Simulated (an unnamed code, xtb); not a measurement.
One start, two levels: In2(CH3)2, start arrangement: linear.

```xyz
10

In    -0.4388    -0.9302    -0.9791
In     0.4388     0.9302     0.9791
C     -1.1125    -2.3582    -2.4822
H     -1.2791    -1.8406    -3.4269
H     -0.3529    -3.1277    -2.6192
H     -2.0427    -2.8211    -2.1531
C      1.1125     2.3582     2.4822
H      1.2791     1.8406     3.4269
H      2.0427     2.8211     2.1531
H      0.3529     3.1277     2.6192
```
Charge 0, spin multiplicity 1.

With GFN2-xTB (xtb) the first stationary point (very flat minimum (lowest mode 3 cm⁻¹; its symmetry is not resolved)) lies 38.2 kcal/mol below the start; it ends as separated CH3In + CH3In (closest contact In1···In2 4.0 Å); point group D3d.

Q: What does PBE0-D3(BJ)/def2-TZVP with def2 ECPs, restricted as run in the unnamed code give from the same start?

A: A different structure: the first stationary point (minimum) lies 45.4 kcal/mol below the start; the network of the start is kept, and the end is three-dimensional, 9 bonds (2 C with 4 neighbours, 2 In with 2 neighbours), SMILES [CH3][In][In][CH3]; point group C2h.
Bonds (Å): In1–In2 3.003, In1–C3 2.210, In2–C7 2.210, C3–H4 1.094, C3–H5 1.093, C3–H6 1.094, C7–H8 1.094, C7–H9 1.094, C7–H10 1.093; angles (°): In2–In1–C3 121.4, In1–In2–C7 121.4, In1–C3–H4 110.4, In1–C3–H5 110.8, In1–C3–H6 110.4, H4–C3–H5 108.6, H4–C3–H6 108.0, H5–C3–H6 108.6, In2–C7–H8 110.4, In2–C7–H9 110.4, In2–C7–H10 110.8, H8–C7–H9 108.0, H8–C7–H10 108.6, H9–C7–H10 108.6. Spin–orbit coupling is left out, which matters for heavy atoms.
PBE0-D3(BJ): Another start of this set ends 1.90 kcal/mol lower at this level ([CH3][In]([CH3])[In]; Cs). Bonds are judged by distance (1.2 times the sum of covalent radii, 1.32 for bridging hydrogen, 1.5 where pieces are held stiffly; atoms across a flat four-ring of two O, N, S or halogen bridges, and doubly bridged s-block atoms, are not joined).
